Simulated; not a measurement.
Problem. These are the eigenvalues of the occupied orbitals of an atom or ion with whole-number occupations (hartree). All-electron calculation, Dirac Kohn-Sham, relativistic LDA (MacDonald-Vosko exchange, VWN5 correlation), spin-unpolarised, spherical densities, finite nucleus; Fermi nuclear charge, rms radius of each element as measured or else 0.836 A^(1/3) + 0.57 fm. Program: a radial shooting solver on a logarithmic mesh with Libxc functionals.

1s1/2: -5351.741
2s1/2: -1069.562
2p1/2: -1037.807
2p3/2: -815.3984
3s1/2: -306.5753
3p1/2: -291.7530
3p3/2: -239.0177
3d3/2: -215.8427
3d5/2: -205.6935
4s1/2: -109.2913
4p1/2: -102.3346
4p3/2: -87.64047
4d3/2: -76.68089
4d5/2: -74.03176
4f5/2: -59.58167
4f7/2: -58.81885
5s1/2: -51.32620
5p1/2: -48.24260
5p3/2: -43.49642

Which element is it, and in what charge state? The configuration may be excited. Open shells, if any, fill j = l - 1/2 first.

Solution. Z = 101, mendelevium, charge +34: Md34+ in [Kr] 4d10 4f14 5s2 5p5. The list shows which subshells hold electrons but not how many an open one holds; the 1s level, -5351.7 hartree, gives Z - s = 103.5 by -(Z - s)^2/2, which with screening and relativity narrows Z to a few neighbours, and the depths of the outer levels then fix element, charge and occupations together.

Cost: the calculation behind this took 0.12 s of wall time on one thread (processor not recorded).
